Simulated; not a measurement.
**Which is lower?**

The two ends of one reaction step of C$_{2}$H$_{7}$FGe, closed shell (PBE0-D4/def2-TZVP).

A:

```xyz
11
angstrom
Ge -0.9813 -0.3640 1.4792
F -0.4603 -2.0208 1.1396
H -0.3718 -0.9160 -1.4174
C 0.8504 0.3936 1.5497
C -0.6009 0.0861 -1.7816
H 1.2953 0.0893 2.5051
H 0.8525 1.4846 1.5022
H 1.4711 -0.0194 0.7514
H -1.3930 0.5392 -1.1786
H 0.2921 0.7087 -1.7389
H -0.9541 0.0189 -2.8104
```

B:

Ge1  (-1.096, -0.037, 0.746)
F2  (-0.150, -2.241, -0.039)
H3  (0.003, -1.896, -0.887)
C4  (0.716, 0.462, 1.422)
C5  (-0.706, 0.383, -1.190)
H6  (0.848, 0.211, 2.475)
H7  (0.811, 1.551, 1.318)
H8  (1.520, 0.008, 0.837)
H9  (-0.872, 1.462, -1.300)
H10  (0.328, 0.202, -1.506)
H11  (-1.403, -0.105, -1.877)
(Å)

Computed with an electronic-structure code (basis: def2-TZVPP); correlated methods freeze the cores. Filled d shells of the heavier atoms are correlated. The def2 sets are not built for correlating such inner shells, so the correlated values are less sure here. B3LYP uses VWN-RPA correlation.

(1) Which structure is lower at CCSD(T), and by how much? (To be estimated.)

The T1 diagnostic stays at or below 0.013.

Answers

(1) The calculation gives: A, by 29.07 kcal/mol (electronic energy, against the other). By their contacts, A is a complex of CH₃FGe ([CH3][Ge][F]) + CH₄ and B is a complex of C₂H₆Ge ([CH3][Ge][CH3]) + HF.

All methods give the same order:

```csv
method,E(B) − E(A) (kcal/mol)
SPW92,26.72
PBE-D4,30.24
BLYP-D4,33.56
r2SCAN-D4,31.10
B97M-V,33.32
PBE0-D4,29.40
B3LYP-D4,32.79
r2SCAN0-D4,30.03
BHLYP-D4,32.57
CAM-B3LYP-D4,32.95
wB97X-V,31.74
wB97M-V,30.62
B2PLYP,32.25
PBE-QIDH,28.93
RPA on PBE,29.68
HF,35.14
MP2,28.59
CCSD,29.57
CCSD(T),29.07
```

Labels in which every atom is bracketed show which atoms are joined, not bond orders.

For scale, one of the runs: CCSD(T)/def2-TZVPP, 239 basis functions, launched by `dft run in.yaml --threads 8 --pin off --events-out ev --progress --plain --max-ram 19148MiB`. Hardware: 8 CPU threads of an Arm Neoverse V1, shared host. Wall time 86 s; peak host memory 4.8 GiB.
